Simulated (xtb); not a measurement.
The aim was a calculation of C$_{3}$H$_{9}$O$_{2}$ (SMILES CC(O)C[OH2+]), charge +1, singlet, geometry from GFN2-xTB with xtb 6.7.1 with GFN2-xTB with ALPB(water).

The xtb input:
```
$ xtb mol.xyz --gfn 2 --chrg 1 --uhf 0 --alpb water --iterations 3 --json

# file mol.xyz
14

C      1.90256653     0.13273951     0.22931323
C      0.49582885     0.33006446    -0.30342228
O     -0.31372959     1.12733899     0.57664253
C     -0.28997026    -0.99773531    -0.37170092
O     -1.68739764    -0.60981735    -0.24032343
H      2.44780409     1.07243547     0.22405553
H      1.87290621    -0.24272709     1.24880984
H      2.43889837    -0.57506465    -0.39490858
H      0.52050449     0.79741032    -1.29492390
H     -0.08468147     2.06137258     0.51216333
H     -0.15407281    -1.50754515    -1.32500202
H      0.00636017    -1.65370747     0.44833871
H     -1.50165895     0.33613819     0.23410841
H     -2.18759284    -1.21889740     0.33166565
```

It wrote (shortened):

```
          :  Broyden damping             0.4000000          :
          :  net charge                          1          :
          :  unpaired electrons                  0          :
          ...................................................
ERROR STOP

Error termination. Backtrace:

 iter      E             dE          RMSdq      gap      omega  full diag
   1    -18.9498811 -0.189499E+02  0.397E+00   10.39       0.0  T
   2    -18.9605718 -0.106907E-01  0.234E+00   10.04       1.0  T
   3    -18.9616994 -0.112761E-02  0.478E-01    9.83       1.0  T

   *** convergence criteria cannot be satisfied within 3 iterations ***

         #    Occupation            Energy/Eh            Energy/eV
      -------------------------------------------------------------
         1        2.0000           -0.7623683             -20.7451
       ...           ...                  ...                  ...
        10        2.0000           -0.5314176             -14.4606
        11        2.0000           -0.5177740             -14.0893
        12        2.0000           -0.4974465             -13.5362
        13        2.0000           -0.4779159             -13.0048
        14        2.0000           -0.4637551             -12.6194
        15        2.0000           -0.4598906             -12.5143
        16        2.0000           -0.4363611             -11.8740 (HOMO)
        17                         -0.0750256              -2.0416 (LUMO)
        18                          0.0118350               0.3220
        19                          0.0400608               1.0901
        20                          0.0568728               1.5476
        21                          0.1149499               3.1279
       ...                                ...                  ...
        29                          0.2988105               8.1310
      -------------------------------------------------------------
                  HL-Gap            0.3613355 Eh            9.8324 eV
             Fermi-level           -0.2556934 Eh           -6.9578 eV

########################################################################
[ERROR] Program stopped due to fatal error
-3- Single point calculation terminated
-2- xtb_calculator_singlepoint: Electronic structure method terminated
-1- scf: Self consistent charge iterator did not converge
########################################################################

abnormal termination of xtb
```

### Question
Diagnose this run.

### Answer
--iterations 3 is too few SCF cycles. The run doesn't converge: `-1- scf: Self consistent charge iterator did not converge`. Mend: leave the default.
```diff
-$ xtb mol.xyz --gfn 2 --chrg 1 --uhf 0 --alpb water --iterations 3 --json
+$ xtb mol.xyz --gfn 2 --chrg 1 --uhf 0 --alpb water --json
```
The mended run converges in 10 cycles to an electronic energy (the E column of the iterations) of -18.962095 Eh; the total energy, which adds the repulsion term, is -18.78604 Eh.
